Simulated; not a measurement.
Stretching the Mg1–H2 bond in H2MgSe (SMILES [MgH][SeH]) (multiplicity 1 held, fragments rigid). Energies count from the point at 1.689 Å.
Geometry at that point (charge 0, multiplicity 1):
```xyz
4

Mg    -0.910    -0.799    -1.250
H     -1.792    -1.578    -2.461
Se     0.356     0.356     0.480
H      0.612    -0.934     1.148
```

| level | energy at R = 5.405 Å (kcal/mol) | cost |
|---|---|---|
| U-HF/def2-SVPD | 50.56 | - |
| R-MP2/def2-SVPD | 98.33 | - |
| R-SCS-MP2/def2-SVPD | 92.09 | - |
| U-SCS-MP2/def2-SVPD | 67.40 | - |
| R-CCSD/def2-SVPD | 72.73 | - |
| U-CCSD/def2-SVPD | 68.78 | - |
| R-CCSD(T)/def2-SVPD | 62.89 | - |
| U-CCSD(T)/def2-SVPD | 68.71 | - |
| R-CCSDT/def2-SVPD | 68.99 | - |
| R-CCSDT(Q)/def2-SVPD | 68.14 | - |
| CASSCF(2,2)/def2-SVPD | 60.74 | - |
| SC-NEVPT2 on CASSCF(2,2)/def2-SVPD | 65.07 | ×1 |
| FIC-NEVPT4(SD) on CASSCF(2,2)/def2-SVPD | 68.22 | ×1 |
| FIC-MRCISD+Q on CASSCF(2,2)/def2-SVPD | 68.79 | ×1 |

The rows run from 50.56 (U-HF/def2-SVPD) to 98.33 kcal/mol (R-MP2/def2-SVPD). In def2-SVPD the value moves U-HF 50.56, U-CCSD 68.78, U-CCSD(T) 68.71, a shift of 18.15 from U-HF to U-CCSD(T). At this stretch R-CCSD (72.73) ends too high and R-CCSD(T) (62.89) drops too low, beside 68.14 from R-CCSDT(Q) and 68.79 from FIC-MRCISD+Q: this is a failure of those two methods on a closed-shell reference, not the bond's true energy.

R- and RO- levels are restricted; in cc, def2 and unpolarised 6-31G sets they are followed outwards from rest. Unrestricted levels (U-) break spin symmetry where that is lower. Active spaces are followed from a long bond inwards. Curves can end on different states.

Frozen-core correlation. Filled d and f shells under p-block atoms count as core.

Doubts at one or more of the structures used: a spin-contaminated determinant (U-HF/def2-SVPD, U-SCS-MP2/def2-SVPD, U-CCSD/def2-SVPD, U-CCSD(T)/def2-SVPD); a restricted determinant that unrestricted orbitals would lower (R-MP2/def2-SVPD, R-SCS-MP2/def2-SVPD, R-CCSD/def2-SVPD, R-CCSD(T)/def2-SVPD, R-CCSDT/def2-SVPD, R-CCSDT(Q)/def2-SVPD); other coupled-cluster roots lie near (R-CCSD/def2-SVPD, R-CCSD(T)/def2-SVPD, R-CCSDT/def2-SVPD, R-CCSDT(Q)/def2-SVPD); T1 above 0.05 (R-CCSD/def2-SVPD, R-CCSD(T)/def2-SVPD, R-CCSDT/def2-SVPD, R-CCSDT(Q)/def2-SVPD).

Run with an electronic-structure code (Gaussian orbitals). Values without a source in brackets are computed.

Costs are rough ratios of core time to SC-NEVPT2 on CASSCF(2,2)/def2-SVPD (about 6 s over the structures, on one shared machine); a dash marks a level with no comparable run of its own.

The program is a first-principles code.
